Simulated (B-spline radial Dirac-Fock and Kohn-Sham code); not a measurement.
## Two-hole binding energies of Ra⁷⁶⁺

System: radium as Ra⁷⁶⁺, configuration [Ne] 3s2.

The computed values come from a radial atomic solver: multi-electron Dirac-Fock with separately optimised hole states, Breit and Lamb-shift corrections added in first order. U is the two-hole binding energy less the two single-hole energies, the effective repulsion of the holes after relaxation. Each two-hole energy is an average over J within one jj subconfiguration.

```csv
holes,E(a) (eV),E(b) (eV),E(ab) (eV),U (eV)
1s⁻²,111390.8,111390.8,224790.3,2008.8
1s⁻¹ 2p1/2⁻¹,111390.8,25605.4,137701.9,705.8
1s⁻¹ 2p3/2⁻¹,111390.8,22472.1,134418.9,556.0
2s⁻²,26269.3,26269.3,52951.3,412.7
2s⁻¹ 2p1/2⁻¹,26269.3,25605.4,52280.1,405.4
2p1/2⁻²,25605.4,25605.4,51726.8,516.1
2s⁻¹ 2p3/2⁻¹,26269.3,22472.1,49114.0,372.6
2p1/2⁻¹ 2p3/2⁻¹,25605.4,22472.1,48513.6,436.1
2p3/2⁻²,22472.1,22472.1,?,?
2p1/2⁻¹ 3s⁻¹,25605.4,10719.6,36545.6,220.7
2p3/2⁻¹ 3s⁻¹,22472.1,10719.6,33405.5,213.9
```

**Question.** Give the missing two-hole energy and U.

**Answer.** E(ab) = 45357.4 eV and U = 413.2 eV.
